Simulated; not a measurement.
The structure below was handed to an optimiser as a first guess. Cl2H6Si3, drawn as Cl[SiH2][SiH2][SiH2]Cl.

```xyz
11

Si    -1.7724    -0.1272    -0.5051
Si    -0.0498     0.8592     0.5171
Si     1.8331    -0.2283     0.0103
Cl     1.7350    -2.1835     0.7521
Cl    -1.9933    -2.0790     0.2191
H     -3.0004     0.6357    -0.2371
H     -1.5210    -0.1652    -1.9532
H     -0.2586     0.8321     1.9722
H      0.0548     2.2519     0.0578
H      2.9769     0.4682     0.6173
H      1.9955    -0.2638    -1.4506
```
Charge 0, spin multiplicity 1.

Level of theory: PBE0/def2-TZVP, restricted.

After 10 energy evaluations the energy has fallen by 0.219 eV and the intended bonds are there. The end point (Cs): very flat minimum (lowest mode 16 cm⁻¹; its symmetry is not resolved).

Final geometry:
```xyz
11

Si    -1.8996    -0.1261    -0.5257
Si    -0.0543     0.8408     0.5444
Si     1.9609    -0.2343     0.0261
Cl     1.9500    -2.1576     0.7637
Cl    -2.2012    -2.0412     0.1702
H     -3.1364     0.6529    -0.2640
H     -1.6777    -0.2000    -1.9920
H     -0.2648     0.8415     2.0173
H      0.0525     2.2538     0.0745
H      3.1158     0.4776     0.6297
H      2.1546    -0.3074    -1.4442
```

Another start of this set ends 0.110 eV lower at this level ([SiH3][SiH2][SiH](Cl)Cl; C1). Bonds are judged by distance (1.2 times the sum of covalent radii, 1.32 for bridging hydrogen, 1.5 where pieces are held stiffly; atoms across a flat four-ring of two O, N, S or halogen bridges, and doubly bridged s-block atoms, are not joined).
